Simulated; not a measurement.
The geometry is a symmetric top (two equal second moments of its nuclear charge) and had no frequency check at the DFT level, so a distortion to lower symmetry isn't ruled out.

**CH6GeO3, SMILES `[CH3][Ge]([OH])([OH])[OH]` (charge 0, multiplicity 1)**

Level of theory: CAM-B3LYP-D3(BJ)/def2-TZVP // B3LYP-D3(BJ)/def2-SVP.

```yaml
HOMO: -9.97 eV
dipole_moment: 0.48 D
LUMO: 1.00 eV
HOMO–LUMO gap: 10.97 eV
total_energy: -2344.6459 Ha
cost: roughly 11 core-seconds
```

```xyz
11

C      1.6256    -0.3169    -0.1489
Ge    -0.2598     0.0561     0.0352
O     -1.2301    -0.8687    -1.1408
O     -0.6163     1.7833    -0.2274
O     -0.8571    -0.3659     1.6615
H      1.8929    -0.3480    -1.2146
H      2.2077     0.4710     0.3497
H      1.8562    -1.2874     0.3128
H     -1.9453    -1.3450    -0.6969
H     -1.3226     1.8930    -0.8790
H     -1.3362     0.3767     2.0547
```
Charge 0, spin multiplicity 1.
